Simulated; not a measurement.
The numbers below are computed, except where a source is named.
Species: Nb III. Configuration: [Kr] 4d3.

Level of theory: Dirac Kohn-Sham, LDA (Slater exchange, Perdew-Wang correlation), spin-unpolarised, spherical densities, point nucleus; open shells are shared between the two j in proportion to 2j + 1; speed of light set to 13703.6 atomic units (100 times the physical value, a model run) (a radial shooting solver on a logarithmic mesh with Libxc functionals).

Energy parts (eV):
total: -102053.923
kinetic: 101982.297
electron-nucleus: -242494.932
Hartree: 41511.965
exchange-correlation: -3053.254

Orbitals (lengths in bohr, moments of r in powers of bohr; r(90%) holds 90 % of the orbital's charge):
orbital  occ.  eigenvalue (eV)  r(90%)     <r^2>      <r>
1s1/2       2        -18351.92  0.0662  0.001856  0.03724
2s1/2       2        -2541.508   0.251   0.03128   0.1631
2p1/2       2        -2338.270   0.227   0.02384   0.1398
2p3/2       4        -2338.261   0.227   0.02384   0.1398
3s1/2       2        -436.7322   0.674    0.2380   0.4559
3p1/2       2        -359.4280   0.683    0.2372   0.4515
3p3/2       4        -359.4265   0.683    0.2372   0.4515
3d3/2       4        -217.5788   0.693    0.2252   0.4323
3d5/2       6        -217.5785   0.693    0.2252   0.4323
4s1/2       2         -72.9979    1.72     1.582    1.181
4p1/2       2         -51.4498    1.93     1.937    1.300
4p3/2       4         -51.4495    1.93     1.937    1.300
4d3/2     1.2         -19.5945    2.89     4.006    1.834
4d5/2     1.8         -19.5945    2.89     4.006    1.834

The highest occupied level is 4d5/2 at -19.594 eV. The density falls to 0.001 e/bohr^3 at r = 3.62 bohr.

Timing: the calculation behind this needed 0.11 s of wall time on one thread (processor not recorded).
